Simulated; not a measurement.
Consider the isomerisation: `C=N[SiH](O)[GaH2]` → `O/[C]([GaH2])=N/[SiH3]`.

Computed with an electronic-structure code on PBE0-D4/def2-TZVP structures; ΔE is electronic, products minus reactants. CBS: MP2 limit from def2 TZ/QZ plus the TZ coupled-cluster correction, frozen cores. Functionals use def2-TZVPP. For Ga outer-core shells are correlated without core-valence functions, which leaves a few kJ/mol of doubt a bond. Scalar relativity is left out up to krypton. One conformer a species, not always the lowest.

```tsv
level	ΔE (kJ/mol)
PBE	74.8
PBE0	80.1
HF/def2-TZVPP	104.4
CCSD/def2-TZVPP	90.3
MP2/def2-QZVPP	84.6
HF/CBS(def2)	105.6
MP2/CBS(def2)	86.2
CCSD/CBS(def2)	94.8
```

(1) What does CCSD(T)/CBS give? (An estimate is asked.)

Largest T1 diagnostic among the species: 0.015.

Results:

(1) The program gave: +88.5 kJ/mol. The listed levels differ from it by -13.7, -8.4, 15.9, 1.8, -3.9, 17.1, -2.3, 6.3 kJ/mol.

The D4 term adds −3.2 kJ/mol with B3LYP and −1.4 kJ/mol with PBE0; it sums over pairs of atoms, weighted by their polarisabilities, and B3LYP, whose exchange is more repulsive, gets the larger term. In def2-TZVPP, CCSD(T) changes the Hartree–Fock value by −20.5 kJ/mol (the triples alone add −6.3 kJ/mol) and MP2 changes it by −22.7 kJ/mol.

B3LYP here is the variant with VWN-RPA as its local correlation; programs differ in this.

CCSD(T)/CBS has its own doubt, a few kJ/mol and more with outer-core shells, so smaller differences from it don't rank the levels.

Wall-clock times of runs on species here (11 atoms): PBE0-D4/def2-TZVPP single point (2 runs), 3.9 to 6.5 s each on 2 to 4 threads; CCSD(T)/def2-TZVPP single point (2 runs), 12 s to 4.5 min each on 2 to 4 threads, plus one NVIDIA H100 GPU for one of the runs. They ran on AMD EPYC 7R13 or Arm Neoverse V2. The hosts and some GPUs were shared, so the times are rough. The program was a development build.
